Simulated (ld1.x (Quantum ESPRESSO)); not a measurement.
# Be PAW: all-electron and pseudo phase curves

ld1.x (Quantum ESPRESSO) 7.5 input, shortened:

```
&input
   title='Be', zed=4., rel=1, dft='PBE', iswitch=3,
   config='[He] 2s1 2p0'
 /
 &inputp
   pseudotype=3, lpaw=.true., tm=.true., lloc=-1, rcloc=3.15,
   nlcc=.true., rcore=1.85,
   which_augfun='PSQ', rmatch_augfun_nc=.true.
 /
4
2S  1  0   1.00   0.00  1.35  1.85  0.0
2S  1  0   0.00   0.15  1.35  1.85  0.0
2P  2  1   0.00   0.00  3.80  4.55  0.0
2P  2  1   0.00   2.00  3.80  4.55  0.0
 &test
   configts(1)='2s1 2p0'
 /
```

The phase is arctan(r·u′/u) with u = r·R(r), unwrapped; energies in Ry, scanned from -3 to 5 Ry. A pole is an energy at which the radial function vanishes at the test radius. The pseudo phase is shifted by a multiple of π to meet the all-electron one at the reference energy, and phase errors are pseudo minus all-electron; the curves can meet again beyond the range given. Levels narrower than the energy grid can be missing from the lists of poles.

| channel | radius (bohr) | reference energy (Ry) | poles, all-electron | poles, pseudo | unbroken range about the reference energy with phases within 0.05 rad | phase error 1 Ry above the reference energy (rad) |
| --- | --- | --- | --- | --- | --- | --- |
| s | 4.93 | -1.01 | -0.97, 0.62, 3.02 | -0.97, 0.62, 3.11 | below 1.6 | +0.000 |
| p | 4.93 | -0.72 | -0.67, 0.68, 2.82 | -0.67, 0.98, 2.99 | -0.7 to -0.5 | +0.653 |

The ghost test of this file was not conclusive. Its overlap operator is not positive definite in a basis up to 400 Ry (lowest eigenvalue s -2.76), so the file is unfit for use: the generalised eigenproblem breaks down once the basis is large enough, and its test numbers describe a broken file.

Phases in the s channel:

```
E (Ry)  all-electron  pseudo
 -3.00         1.441   1.441
 -2.52         1.425   1.425
 -2.04         1.402   1.402
 -1.56         1.359   1.359
 -1.08         1.001   1.001
 -0.60        -1.912  -1.912
 -0.12        -3.445  -3.445
  0.36        -4.611  -4.611
  0.84        -4.775  -4.775
  1.32        -4.964  -4.960
  1.80        -7.017  -6.929
  2.28        -7.717  -7.706
  2.76        -7.821  -7.812
  3.24        -7.879  -7.868
  3.72        -7.942  -7.919
  4.20        -8.093  -8.002
  4.68       -10.223  -8.358
```

Timing: the calculation behind this took 0.58 s (wall time) on one thread (processor not recorded).
